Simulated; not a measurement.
Values are calculated unless marked as measured or tabulated.
All-electron atom: the radium ion Ra44+ in [Kr] 4d8.

Level of theory: non-relativistic Kohn-Sham, LB94 model potential, spin-polarised, spherical densities, point nucleus; open shells are filled with parallel spins first (spin-orbit coupling, left out, can overturn this in heavy ions); relativity is left out, which matters for an element this heavy (a radial shooting solver on a logarithmic mesh with Libxc functionals).

Energy parts (eV):
kinetic: 595123.13
electron-nucleus: -1317441.68
Hartree: 136504.06
(The LB94 potential has no energy functional, so no total or exchange-correlation energy is given.)

Orbitals (lengths in bohr, moments of r in powers of bohr):
orbital,occ.,eigenvalue (eV),<r^2>
1s up,1,-93794.12,0.0003941
1s down,1,-93794.26,0.0003941
2s up,1,-17782.15,0.006070
2s down,1,-17780.83,0.006069
2p up,3,-17250.23,0.004460
2p down,3,-17249.54,0.004459
3s up,1,-5876.593,0.03599
3s down,1,-5876.599,0.03600
3p up,3,-5623.867,0.03286
3p down,3,-5623.426,0.03286
3d up,5,-5153.755,0.02493
3d down,5,-5152.204,0.02494
4s up,1,-2672.766,0.1426
4s down,1,-2668.438,0.1426
4p up,3,-2557.446,0.1404
4p down,3,-2553.191,0.1404
4d up,5,-2349.580,0.1323
4d down,3,-2345.772,0.1322

The highest occupied level is 4d down at -2345.8 eV. For comparison, the ionisation energy in NIST's Atomic Spectra Database is 2338 eV (theoretical). In exact Kohn-Sham theory the highest level is minus the ionisation energy, but local and semilocal functionals leave it too shallow, through self-interaction and a potential that decays too fast; potentials with the right tail come closer. The spin density at the nucleus is -0.696 e/bohr^3 (1s 0.474, 2s -4.723, 3s 4.448, 4s -0.895).

The calculation behind this took 0.24 s of wall time on one thread (processor not recorded).
